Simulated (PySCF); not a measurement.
Point-charge models of Ga(TeMe2)Et3 (`C[CH2][Ga]([CH2]C)([CH2]C)<-[Te](C)C`) against its computed dipole.

Coordinates (PBE0-D3(BJ)/def2-SVP, Å) and charges (e) from the PBE0/pcSseg-1 (pcSseg-2 on Ga, def2-TZVP on Te) density (PySCF):

| atom | x | y | z | Mulliken | ESP-fitted |
| --- | --- | --- | --- | --- | --- |
| Ga1 | -0.141 | 0.107 | -0.666 | +0.3228 | +0.2581 |
| Te2 | -0.202 | -0.057 | 2.183 | -0.0343 | -0.0002 |
| C3 | 1.583 | 1.081 | 2.536 | -0.3541 | -0.3675 |
| C4 | 0.778 | -1.965 | 2.219 | -0.3539 | -0.4616 |
| H5 | 2.335 | 0.798 | 1.790 | +0.1700 | +0.1144 |
| H6 | 1.944 | 0.900 | 3.556 | +0.1539 | +0.1628 |
| H7 | 1.320 | 2.140 | 2.414 | +0.1569 | +0.1495 |
| H8 | 1.573 | -1.970 | 1.463 | +0.1674 | +0.1486 |
| H9 | 1.183 | -2.156 | 3.220 | +0.1543 | +0.1775 |
| H10 | 0.022 | -2.720 | 1.966 | +0.1617 | +0.1906 |
| C11 | 1.838 | 0.057 | -0.990 | -0.5321 | -0.1863 |
| C12 | 2.151 | -0.142 | -2.474 | -0.2706 | -0.3206 |
| H13 | 2.310 | -0.751 | -0.404 | +0.1257 | +0.0554 |
| H14 | 2.292 | 1.000 | -0.638 | +0.1414 | +0.0438 |
| H15 | 3.235 | -0.154 | -2.688 | +0.1115 | +0.0789 |
| H16 | 1.740 | -1.092 | -2.853 | +0.1273 | +0.0681 |
| H17 | 1.716 | 0.660 | -3.093 | +0.1260 | +0.0844 |
| C18 | -1.099 | 1.840 | -0.997 | -0.5355 | -0.0074 |
| C19 | -1.869 | 2.449 | 0.170 | -0.2748 | -0.2927 |
| H20 | -1.796 | 1.655 | -1.835 | +0.1452 | -0.0138 |
| H21 | -0.364 | 2.569 | -1.381 | +0.1449 | -0.0174 |
| H22 | -2.406 | 3.374 | -0.104 | +0.1129 | +0.0566 |
| H23 | -2.621 | 1.753 | 0.577 | +0.1213 | +0.0585 |
| H24 | -1.201 | 2.717 | 1.009 | +0.1052 | +0.0965 |
| C25 | -1.172 | -1.579 | -1.004 | -0.5287 | +0.2159 |
| C26 | -2.584 | -1.597 | -0.428 | -0.2685 | -0.4220 |
| H27 | -0.596 | -2.454 | -0.654 | +0.1288 | -0.0879 |
| H28 | -1.218 | -1.692 | -2.103 | +0.1391 | -0.0584 |
| H29 | -3.156 | -2.500 | -0.704 | +0.1106 | +0.0687 |
| H30 | -2.582 | -1.554 | 0.676 | +0.0987 | +0.1181 |
| H31 | -3.172 | -0.728 | -0.766 | +0.1272 | +0.0893 |

**Question.** What dipole does each set of charges give (1 e·Å = 4.803 D), and what does the density give?

**Answer.** The full density gives (1.46, -0.49, 3.14) D, 3.50 D in size; dipole vectors point from the negative to the positive end.

```csv
scheme,μx,μy,μz,size (D),share of the full size (%),angle to the full dipole (°)
Mulliken,2.23,-0.66,3.19,3.95,113,10
ESP-fitted,1.46,-0.52,3.26,3.61,103,1
```

**Question.** Which set comes closest?

**Answer.** Length of the difference vector: ESP-fitted 0.12 D, Mulliken 0.79 D. Closest: ESP-fitted. The schemes that divide the density aren't constrained to reproduce the dipole.

**Question.** With the origin at the mean of the coordinates, (-0.005, 0.000, 0.000) Å, which are the largest single terms, by size, of the ESP-fitted dipole along the direction of the full one?

**Answer.** C4 -5.75, C3 -4.92, H9 +3.15, H6 +3.03, C26 +2.51 D; all 31 atoms together +3.61 D. The single terms depend on the origin, their sum doesn't.

**Question.** Give the size of the full dipole in other units.

**Answer.** 3.50 D = 1.377 au = 0.729 e·Å = 11.67 × 10⁻³⁰ C·m.

One conformer (not necessarily the lowest) at the PBE0-D3(BJ)/def2-SVP geometry, without solvent, vibrations or thermal averaging. Atoms past krypton carry effective core potentials; spin–orbit coupling is left out. The calculation is non-relativistic apart from the core potentials, for gallium too.

Run time: the PySCF run behind this (31 atoms in its input) needed 65 s of wall time on 2 threads of AMD EPYC 9R45, with a peak memory of 2.8 GiB. The host was shared with other jobs.
